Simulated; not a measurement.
Lr9+, 94 electrons, occupied as [Rn] 5f8. Calculated with a radial shooting solver on a logarithmic mesh with Libxc functionals: Dirac Kohn-Sham, BLYP, spin-unpolarised, spherical densities, finite nucleus; open shells fill j = l - 1/2 first; Fermi nuclear charge, rms radius 5.95 fm (estimated from 0.836 A^(1/3) + 0.57 fm).

Normalised radial functions P(r) = r R(r) (large component), r in bohr:

```
   r/bohr * 6s1/2, o 5f5/2 (the largest magnitude, 1.17, reaches the edge; | marks zero, & curves that meet)
  0.00116                             o  *
 0.001535                             o  *
 0.002048                             o   *
 0.002731                             o   *
 0.003642                             o   *
 0.004858                             o   *
 0.006479                             o  *
 0.008642                             o *
  0.01153                             o*
  0.01525                           * o
  0.02034                         *   o
  0.02713                       *     o
  0.03618                        *    |o
  0.04826                           * |o
  0.06437                             |  o*
  0.08585                             |     o *
   0.1145                             |    *    o
   0.1515                         *   |             o
   0.2021                  *          |              o
   0.2695                        *    |         o
   0.3595                           o |          *
   0.4794            o                |              *
   0.6395  o                        * |
   0.8529  o   *                      |
    1.138   *       o                 |
    1.505             *      o        |
    2.007                        * o  |
    2.677                            &|
    3.571                             &
```

6s1/2: eigenvalue -207.85 eV, 5 radial nodes at r = 0.0124, 0.0525, 0.136, 0.295, 0.621 bohr, <r> = 1.09 bohr, 90 % of the charge inside 1.52 bohr. 5f5/2: eigenvalue -160.12 eV, 1 radial node at r = 0.345 bohr, <r> = 0.842 bohr, 90 % of the charge inside 1.27 bohr.

The run behind this needed 0.19 s on one thread (processor not recorded).
